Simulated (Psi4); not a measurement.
F6Ir, quartet (typed; the unrestricted solution is spin-contaminated), geometry from GFN2-xTB (such geometries of metal compounds can be far from the true shape) (core potentials on Ir), with bond 4-1 at 2.2 times its length.

Psi4 was given this input:
```
memory 2 GB

molecule {
0 4
  Ir   -0.00000000   -0.00000000   -0.00000000
  F     1.12482992   -0.44500667   -1.40311054
  F    -1.12482992    0.44500667    1.40311054
  F    -2.55656324    1.79397434   -2.61848888
  F    -0.90351186   -1.60281454   -0.21597302
  F     0.90351186    1.60281454    0.21597302
  F     1.16207420   -0.81544288    1.19022222
}

set basis def2-svp
set reference uhf
set stability_analysis check
set scf_type pk

energy('scf')
print_variables()
```

What does this run give for the number of basis functions, total energy?


| Property | Result |
|---|---|
| number of basis functions | 116 |
| total energy | -699.366512 Ha |

The energy belongs to an unstable UHF solution: the stability check finds a negative eigenvalue (-0.0022), so a lower one exists. With `check`, the run only reports this and doesn't follow it down.

Roughly what does it cost on one core?

very roughly 28 core-seconds.
